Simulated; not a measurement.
Reactions of BH3O3, SMILES `OB(O)O`.

Program: an electronic-structure code. Geometries: PBE0-D4/def2-TZVP. ΔE: electronic, gas phase. CCSD(T)/CBS is the MP2 limit (def2-TZVPP, def2-QZVPP) plus CCSD(T) − MP2 in def2-TZVPP, frozen cores. This one scheme is used for every species. def2 core potentials past Kr. For Br, I outer-core shells are correlated without core-valence functions, which leaves a few kJ/mol of doubt a bond. Scalar relativity is left out up to krypton. Each species was taken in one conformer, which may not be the lowest.

Question: Order these by ΔE at CCSD(T)/CBS, lowest first. (Estimate.)
A. `OB(O)O` + `[CH3][Al]([F])[CH2]O` → `OCB(O)O` + `[CH3][Al]([OH])[F]`
B. `OB(O)O` + H₂S → `OB(O)S` + H₂O
C. `OB(O)O` + `[F][AlH][Br]` → `OBO` + `[OH][Al]([F])[Br]`
D. `OB(O)O` + `Ic1ccsc1` → `OB(O)c1ccsc1` + `OI`
E. `OB(O)O` + CH₃OH → `OCB(O)O` + H₂O
F. `OB(O)O` + `OC[SiH2]Br` → `OB(O)Br` + `OC[SiH2]O`
G. `OB(O)O` + `C[B-]1(O)OC(C(F)(F)F)=CC(C(F)(F)F)=[O+]1` → `O[B-]1(O)OC(C(F)(F)F)=CC(C(F)(F)F)=[O+]1` + `CB(O)O`

Answer: A (-14.2 kcal/mol), C (-2.9 kcal/mol), G (+5.4 kcal/mol), F (+14.5 kcal/mol), B (+16.4 kcal/mol), E (+25.6 kcal/mol), D (+48.8 kcal/mol).

Largest T1 diagnostic: 0.015, for `O[B-]1(O)OC(C(F)(F)F)=CC(C(F)(F)F)=[O+]1`.

Wall-clock times of runs on species here: PBE0-D4/def2-TZVP vibrational analysis (13 runs), 0.8 s to 3.7 min each. They ran on 2 to 4 threads of AMD EPYC 7R13 or Arm Neoverse V1 (where recorded). Some shared hosts; development build.
